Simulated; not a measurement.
Someone proposes this structure and relaxes it. Tetrasilane (intended: SMILES [SiH3][SiH2][SiH2][SiH3]), torsions set: Si1-Si2-Si3-Si4 = 180 deg, Si2-Si3-Si4-H12 = 120 deg.

```xyz
14

Si     1.9536    -1.8068     1.3286
Si     0.9349     0.1731     0.7065
Si    -0.8974    -0.1489    -0.6929
Si    -1.9569     1.8004    -1.3479
H      3.1227    -1.6603     2.1998
H      1.0115    -2.6743     2.0434
H      2.4055    -2.5608     0.1559
H      1.9206     1.0885     0.1063
H      0.4890     0.9043     1.9058
H     -1.8661    -1.0097     0.0108
H     -0.5483    -0.9524    -1.8766
H     -1.9421     1.9556    -2.8055
H     -3.3579     1.9162    -0.9337
H     -1.2693     2.9749    -0.8004
```
Charge 0, spin multiplicity 1.

The numbers are results of PBE0/def2-TZVP, restricted as run, not measurements.

After 7 energy evaluations the energy has fallen by 0.111 eV and the intended bonds are there. The end point (Cs): first-order saddle, 98i cm⁻¹. The set torsions now read -180, 121°. The lowest imaginary mode moves mainly H12, H13, H14.
Displaced along the imaginary mode, the structure relaxes by a further 0.041 eV and now the bonds are those of the previous point (now against before: another conformation, H–Si–Si–Si torsions 59/60° against 1/58/59/60°). The end point (C2h): minimum. The set torsions now read -180, 60°.

Final geometry:
```xyz
14

Si     1.9603    -1.8261     1.3033
Si     1.0056     0.1820     0.5712
Si    -1.0093    -0.1822    -0.5661
Si    -1.9600     1.8257    -1.3037
H      3.2423    -1.5801     2.0176
H      1.0257    -2.5226     2.2275
H      2.2259    -2.7135     0.1393
H      1.9574     0.8847    -0.3356
H      0.7516     1.0695     1.7417
H     -1.9626    -0.8818     0.3416
H     -0.7558    -1.0723    -1.7346
H     -1.0220     2.5204    -2.2261
H     -3.2402     1.5801    -2.0217
H     -2.2284     2.7152    -0.1417
```

Bonds are judged by distance (1.2 times the sum of covalent radii, 1.32 for bridging hydrogen, 1.5 where pieces are held stiffly; atoms across a flat four-ring of two O, N, S or halogen bridges, and doubly bridged s-block atoms, are not joined).
